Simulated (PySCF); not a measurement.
Isomers C5H12Si:

A. SMILES C[C@H]1C[C@H]([SiH3])C1
B. SMILES C[C@@H]1C[SiH2][C@@H]1C
C. SMILES CCC1C[SiH2]C1

Spectrum 1. 1H NMR (500 MHz, computed): δ 4.67 (m, 1H), 4.31 (m, 1H), 2.60 (m, 1H), 1.78 (m, 1H), 1.54 (m, 1H), 1.20 (d, 3H), 1.12 (m, 1H), 1.09 (d, 3H). 13C{1H} NMR (computed): δ 33.9 (CH), 25.2 (CH), 21.7 (CH3), 16.5 (CH2), 14.1 (CH3).

Spectrum 2. 1H NMR (500 MHz, computed): δ 3.85 (d, 3H), 2.49 (m, 1H), 1.94 (m, 2H), 1.93 (m, 2H), 1.73 (m, 1H), 1.11 (d, 3H). 13C{1H} NMR (computed): δ 32.2 (CH2), 29.1 (CH), 25.2 (CH3), 9.0 (CH).

Spectrum 3. 1H NMR (500 MHz, computed): δ 4.69 (m, 1H), 4.69 (m, 1H), 2.18 (m, 1H), 1.61 (m, 2H), 1.42 (m, 2H), 1.05 (m, 2H), 0.95 (t, 3H). 13C{1H} NMR (computed): δ 39.9 (CH2), 37.8 (CH), 17.3 (CH2), 14.1 (CH3).

Relativity neglected, a single conformation, one averaged value for each set of equivalent atoms, isolated molecule. Geometry from GFN2-xTB; GIAO PBE0/pcSseg-1 shieldings; PySCF 2.14.

Scale: 1H and 13C vs TMS (reference shieldings calculated alike). Where no couplings were computed, multiplicities follow the n + 1 count of equivalent neighbours, and m marks all less simple cases (inequivalent or close neighbours, rings, F or P nearby). Shifts are as computed. Against solution values, carbons near 30 ppm lie about +3 ppm off and those near 130 ppm about +5 ppm. Of 1211 compounds with measured shifts, 218 miss one by over three times the rms of a fit or turn the order of signals round; such compounds aren't used in these exercises.

Which spectrum belongs to which compound?

## Answers

1–B, 2–A, 3–C.

- Spectrum 1 (B): 5 13C signals; δC 33.9 is an sp3 CH in a ring; δC 21.7 is a methyl carbon.
- Spectrum 2 (A): 4 13C signals; δC 32.2 is an sp3 CH2 in a ring; δC 29.1 is an sp3 CH in a ring.
- Spectrum 3 (C): 4 13C signals; δC 39.9 is an sp3 CH2; δC 37.8 is an sp3 CH in a ring.

Timing: 3 timed runs behind this (PBE0/pcSseg-1 NMR shielding; inputs of 18 atoms) took 22 to 76 s of wall time each, on one thread of Intel Xeon at 2.5 GHz (where recorded). Some hosts were shared with other jobs, which can slow a run.
